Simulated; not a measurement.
Results of a calculation; reference values are marked as such.
All-electron atom: Ra III in [Hg] 6p5 7p1 (not the ground configuration). Code: a radial shooting solver on a logarithmic mesh with Libxc functionals. Model: scalar-relativistic Kohn-Sham, PBEsol, spin-polarised, spherical densities, finite nucleus; open shells are filled with parallel spins first (spin-orbit coupling, left out, can overturn this in heavy ions); Fermi nuclear charge, rms radius 5.7211 fm.

Unscreened Slater integrals over Kohn-Sham orbitals (eV). They are taken over the spin-up orbitals.

F0(7p,7p): 5.2188
F2(7p,7p): 2.9318
F0(7p,6p): 6.4302
F2(7p,6p): 1.8161
G0(7p,6p): 0.33125
G2(7p,6p): 0.47075
F0(7p,6s): 6.5715
G1(7p,6s): 0.60700
F0(7p,5d): 6.8175
F2(7p,5d): 0.92966
G1(7p,5d): 0.21219
G3(7p,5d): 0.21384
F0(6p,6p): 12.212
F2(6p,6p): 6.7144
F0(6p,6s): 13.272
G1(6p,6s): 8.3715
F0(6p,5d): 14.852
F2(6p,5d): 4.9930
G1(6p,5d): 1.6094
G3(6p,5d): 1.4953
F0(6s,6s): 14.825
F0(6s,5d): 17.428
G2(6s,5d): 3.2134
F0(5d,5d): 24.613
F2(5d,5d): 13.037
F4(5d,5d): 8.8362

Derived for the open shells (J is the average intra-shell exchange parameter used in DFT+U). 6p: J = F2/5 = 1.343 eV. 7p: J = F2/5 = 0.5864 eV.

Run time: the calculation behind this took 0.24 s on one thread (processor not recorded).
